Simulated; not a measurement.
Reactions of C$_{3}$H$_{5}$BClF (`BC(Cl)C(=C)F`).

Isolated molecules relaxed with PBE0-D4/def2-TZVP; ΔE leaves out vibrations. CBS: MP2 limit from def2 TZ/QZ plus the TZ coupled-cluster correction, frozen cores. This one scheme is used for every species. DFT in def2-TZVPP. def2 core potentials past Kr. For I, Te outer-core shells are correlated without core-valence functions, which leaves a few kJ/mol of doubt a bond. Each species was taken in one conformer, which may not be the lowest. Close contacts that the SMILES don't draw, and that count in the energies: Cl···B 2.12 Å in `BC(Cl)C(=C)F`; I···B 2.47 Å in `BC(Cl)I`; Cl···B 2.15 Å in `BC(F)Cl`.

| reaction | PBE0-D4 (kJ/mol) | r2SCAN-D4 (kJ/mol) | CCSD(T)/CBS(def2) (kJ/mol) |
| --- | --- | --- | --- |
| `BC(Cl)C(=C)F` + `N[SiH]1CN1` → `BN[SiH]1CN1` + `C=C(F)CCl` | -115 | -113 | -122 |
| `BC(Cl)C(=C)F` + HI → `BC(Cl)I` + `C=CF` | 17 | 19 | 8 |
| `BC(Cl)C(=C)F` + H–F → `BC(F)Cl` + `C=CF` | 63 | 57 | 71 |
| `BC(Cl)C(=C)F` + `N[SiH2][TeH]` → `B[Te][SiH2]N` + `C=C(F)CCl` | -52 | -49 | -59 |
| `BC(Cl)C(=C)F` + `C[SiH](S)Cl` → `BS[SiH](C)Cl` + `C=C(F)CCl` | -73 | -70 | -77 |
| `BC(Cl)C(=C)F` + CH₃NH₂ → `C=C(F)NC` + `BCCl` | 8 | 9 | 12 |
| `BC(Cl)C(=C)F` + `C[O][AlH][NH2]` → `B[NH][AlH][O]C` + `C=C(F)CCl` | -107 | -105 | -109 |
| `BC(Cl)C(=C)F` + `NC(=O)S` → `BNC(=O)S` + `C=C(F)CCl` | -102 | -101 | -112 |
| `BC(Cl)C(=C)F` + H₂O → `C=C(O)F` + `BCCl` | 31 | 31 | 40 |
| `BC(Cl)C(=C)F` + H₂ → `C=C(F)CCl` + BH₃ | 12 | 18 | 2 |

Largest T1 diagnostic: 0.016, for `BNC(=O)S`.

Wall-clock times of runs on species here (2 to 12 atoms): PBE0-D4/def2-TZVPP single point (24 runs), 0.05 to 12 s each; PBE0-D4/def2-TZVP vibrational analysis (20 runs), 0.15 s to 6.2 min each. They ran on 2 to 4 threads of various Arm Neoverse and Intel Xeon processors (where recorded). Some hosts were shared, and the program was a development build.
